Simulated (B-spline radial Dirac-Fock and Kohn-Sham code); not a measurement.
Ionisation of each subshell: Fm⁸⁸⁺

System: Fm⁸⁸⁺, [Ne] 3s2; nuclear rms radius 5.8852 fm (A = 257).

Method: Dirac-Fock (average of configuration) total-energy differences with a finite nucleus, the Breit interaction including its frequency dependence, and self-energy and vacuum-polarisation corrections. Computed with a radial atomic solver. Correlation energy is missing from these numbers. Energies are counted from the vacuum level.

All terms are in eV, carry their sign (relaxation lowers the binding energy) and add up to the binding energy; ⟨r⟩ is the mean radius of the orbital in the initial state.

```
subshell  −ε (Koopmans)  relaxation    Gaunt  retardation  self-energy  vacuum polarisation  binding energy  ⟨r⟩ (bohr)
       K       152498.6      -34.23  -678.68        58.45      -485.88               138.07        151496.3       0.012
      L1        36737.3       -4.82   -83.54         6.05       -87.04                24.13         36592.1       0.049
      L2        35915.3       -8.05  -141.88        10.16       -12.65                 4.02         35766.9       0.039
      L3        29902.9       -4.50   -81.23        20.66        -9.19                -0.53         29828.1       0.050
      M1        14877.3       -0.33   -22.75         2.57       -23.69                 6.60         14839.7       0.121
```

For the deepest level, K (1s), the Breit terms make up -0.409 % of the binding energy, QED -0.230 % and orbital relaxation -0.023 %.

Spin-orbit splittings: 2p 5938.8 eV.

Going to the tabulated ground configuration of the next ion removes an electron from M1 (3s), computed at 14839.7 eV. NIST lists 14800 ± 300 eV as the ionisation energy of this species (theoretical), -39.66 eV from the computed value, within the stated uncertainty.
